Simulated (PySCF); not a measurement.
Spinor energies of Rf⁶⁵⁺ (rutherfordium, charge +65)

Start: [Kr] 4d3; 4d3/2 filled at m_j = -1/2, +1/2, +3/2. Calculated with PySCF 2.14 in an uncontracted even-tempered set (15 s from 12 bohr⁻², ratio 2.8; 14 p from 16 bohr⁻², ratio 2.8; 9 d from 16 bohr⁻², ratio 2.8; 3 f from 60 bohr⁻², ratio 3): generalised Hartree-Fock with the X2C-1e Hamiltonian and a Gaussian nucleus; one run each with spin-orbit coupling (SO) switched off, then screened by Boettger's factors.

```json
{"spinor shell": "1s1/2", "electrons": "2", "ε, spin-free (eV)": "-161944.9", "ε, screened SO (eV)": "-161755.0", "weight of nominal j (screened SO)": "1.000", "rms radius, screened SO (bohr)": "0.0125"}
{"spinor shell": "2s1/2", "electrons": "2", "ε, spin-free (eV)": "-35218.0", "ε, screened SO (eV)": "-35151.9", "weight of nominal j (screened SO)": "1.000", "rms radius, screened SO (bohr)": "0.0508"}
{"spinor shell": "2p1/2", "electrons": "2", "ε, spin-free (eV)": "-28719.5", "ε, screened SO (eV)": "-34169.0", "weight of nominal j (screened SO)": "1.000", "rms radius, screened SO (bohr)": "0.0420"}
{"spinor shell": "2p3/2", "electrons": "4", "ε, spin-free (eV)": "-28719.5", "ε, screened SO (eV)": "-26978.0", "weight of nominal j (screened SO)": "1.000", "rms radius, screened SO (bohr)": "0.0532"}
{"spinor shell": "3s1/2", "electrons": "2", "ε, spin-free (eV)": "-12131.1", "ε, screened SO (eV)": "-12105.8", "weight of nominal j (screened SO)": "1.000", "rms radius, screened SO (bohr)": "0.129"}
{"spinor shell": "3p1/2", "electrons": "2", "ε, spin-free (eV)": "-10333.0", "ε, screened SO (eV)": "-11665.3", "weight of nominal j (screened SO)": "1.000", "rms radius, screened SO (bohr)": "0.122"}
{"spinor shell": "3p3/2", "electrons": "4", "ε, spin-free (eV)": "-10333.0", "ε, screened SO (eV)": "-9882.7", "weight of nominal j (screened SO)": "1.000", "rms radius, screened SO (bohr)": "0.143"}
{"spinor shell": "3d3/2", "electrons": "4", "ε, spin-free (eV)": "-9049.6", "ε, screened SO (eV)": "-9244.0", "weight of nominal j (screened SO)": "1.000", "rms radius, screened SO (bohr)": "0.122"}
{"spinor shell": "3d5/2", "electrons": "6", "ε, spin-free (eV)": "-9049.6", "ε, screened SO (eV)": "-8900.0", "weight of nominal j (screened SO)": "1.000", "rms radius, screened SO (bohr)": "0.128"}
{"spinor shell": "4s1/2", "electrons": "2", "ε, spin-free (eV)": "-5650.9", "ε, screened SO (eV)": "-5641.2", "weight of nominal j (screened SO)": "1.000", "rms radius, screened SO (bohr)": "0.269"}
{"spinor shell": "4p1/2", "electrons": "2", "ε, spin-free (eV)": "-5002.6", "ε, screened SO (eV)": "-5459.1", "weight of nominal j (screened SO)": "1.000", "rms radius, screened SO (bohr)": "0.263"}
{"spinor shell": "4p3/2", "electrons": "4", "ε, spin-free (eV)": "-5002.6", "ε, screened SO (eV)": "-4844.3", "weight of nominal j (screened SO)": "1.000", "rms radius, screened SO (bohr)": "0.295"}
{"spinor shell": "4d3/2", "electrons": "3", "ε, spin-free (eV)": "-4522.0", "ε, screened SO (eV)": "-4579.8", "weight of nominal j (screened SO)": "1.000", "rms radius, screened SO (bohr)": "0.279"}
```

```
   quantity     spin-free   screened SO
E (hartree)  -34846.88651  -35061.23650
        M_J           3/2           3/2
       ⟨J²⟩         6.750         3.752
       ⟨L²⟩        12.000         7.735
       ⟨S²⟩         3.750         2.374
```

Each row is a mean over spinors that exchange with the open shell spreads, by up to 20.249 eV (4p1/2).

Breit and QED terms are absent; they matter most for the inner s and p1/2 levels.

Densities and radii are taken from the X2C orbitals without a picture-change correction, which distorts them close to the nucleus.

Without spin-orbit coupling the j labels of p, d and f shells carry no meaning; the spin-free column gives the mean over the occupied spinors of each nl shell, and its ⟨J²⟩ belongs to a mixture of degenerate components.

Cost: of two timed runs behind this, the shorter needed 11 s of wall time and the longer 24 s, on one thread of Arm Neoverse N1. The hosts were shared with other jobs, which can slow a run. Work shared with other runs, such as the integrals, isn't counted.
